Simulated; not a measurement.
Reaction (ligand exchange at the Sb–O bond): `[OH][SbH2]` + `C=C=N` → `C=C=[N][SbH2]` + H₂O

Gas-phase electronic energies from the program, PBE0-D4/def2-TZVP geometries. CCSD(T)/CBS adds triple-zeta CCSD(T) − MP2 to the extrapolated MP2 energy (def2 sets, frozen cores). This one scheme is used for every species. DFT in def2-TZVPP. def2 core potentials past Kr. For Sb outer-core shells are correlated without core-valence functions, which leaves a few kJ/mol of doubt a bond. One conformer a species, not always the lowest.

Q: Is it downhill or uphill in electronic energy at CCSD(T)/CBS, and by how much? (Estimate.)

A: The calculation gave: Downhill: ΔE = -15.9 kJ/mol.

Q: What do these levels give: LDA (SPW92), BLYP-D4, ωB97X-V, ωB97M-V, revPBE, BLYP, PBE0, r2SCANh, CCSD(T)/def2-SVP, MP2/def2-TZVPP, SCS-MP2/def2-QZVPP, CCSD/CBS(def2)? (An estimate is asked.)

A: the program gave: LDA (SPW92) -10.3, BLYP-D4 -11.9, ωB97X-V -8.4, ωB97M-V -10.1, revPBE -7.0, BLYP -3.7, PBE0 -11.5, r2SCANh -10.4, CCSD(T)/def2-SVP -15.1, MP2/def2-TZVPP -26.1, SCS-MP2/def2-QZVPP -18.6, CCSD/CBS(def2) -14.2 kJ/mol.

Largest T1 diagnostic among the species: 0.015.

From BLYP to BHLYP (50 % exact exchange), in def2-TZVPP and without D4, ΔE moves by −5.7 kJ/mol. The D4 term adds −6.8 kJ/mol with B3LYP and −3.8 kJ/mol with PBE0; it sums over pairs of atoms, weighted by their polarisabilities, and B3LYP, whose exchange is more repulsive, gets the larger term. Leaving LDA and LC-ωPBE aside and taking each functional with its dispersion term where it has one, the values, not all of them listed here, spread over 11.6 kJ/mol, from PBE-QIDH to B97M-V.

B3LYP here is the variant with VWN-RPA as its local correlation; programs differ in this.

Wall-clock times of runs on species here (3 to 8 atoms): CCSD(T)/def2-SVP single point (4 runs), 0.15 to 4.1 s each; wB97X-V/def2-TZVPP single point (4 runs), 0.5 to 6.5 s each; PBE0-D4/def2-TZVP relaxation (4 runs), 0.8 to 78 s each; CCSD(T)/def2-QZVPP single point (2 runs), 1.4 to 54 s each. They ran on 2 to 4 threads of various Arm Neoverse and Intel Xeon processors (where recorded). Some hosts were shared with other jobs. The program was a development build.
